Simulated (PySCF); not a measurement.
# 19F chemical shifts

[PySCF 2.14.0 with density-fitted response routines: GFN2-xTB structure; shieldings: GIAO PBE0/pcSseg-1; non-relativistic; rapidly exchanging positions averaged; single conformer; isolated molecule]

Shieldings were converted by a linear fit to measured shifts: 19F (scatter 6.0 ppm rms, 7.0 ppm with the 5 outliers that the fit left out vs CFCl3, solution or neat liquid, with a term for F on sp3 carbon). Occasional misses reach two or three times the rms, and more in compound classes unlike the fitted ones.

**Question.** Give the 19F shifts of `FC(F)(F)C(F)(F)C(F)(F)C#P`.

**Answer.** 
```tsv
compound	environment	δ (ppm)
[F:1][C:2]([F:3])([F:4])[C:5]([F:6])([F:7])[C:8]([F:9])([F:10])[C:11]#[P:12]	F1/3/4: fluorine of a CF3 group (×3)	-75.6
[F:1][C:2]([F:3])([F:4])[C:5]([F:6])([F:7])[C:8]([F:9])([F:10])[C:11]#[P:12]	F9/10: fluorine of a CF2 group (×2)	-88.0
[F:1][C:2]([F:3])([F:4])[C:5]([F:6])([F:7])[C:8]([F:9])([F:10])[C:11]#[P:12]	F6/7: fluorine of a CF2 group (×2)	-116.9
```

**Question.** Match the shifts -57.8, -85.6, -122.7 ppm to `C=C(C)F`, `O=C/C([SiH3])=C/OC(F)(F)F`, `FC(F)CCC(Cl)(Cl)Cl`.

**Answer.** -57.8: O=C/C([SiH3])=C/OC(F)(F)F (fluorine of an OCF3 group); -85.6: C=C(C)F (vinylic fluorine); -122.7: FC(F)CCC(Cl)(Cl)Cl (fluorine of a CF2 group).

Time and hardware: 4 timed runs behind this (PBE0/pcSseg-1 NMR shielding; inputs of 9 to 15 atoms) took 7.9 to 95 s of wall time each, on one thread of Arm Neoverse V1 or Intel Xeon at 2.7 GHz (where recorded). Some hosts were shared with other jobs.
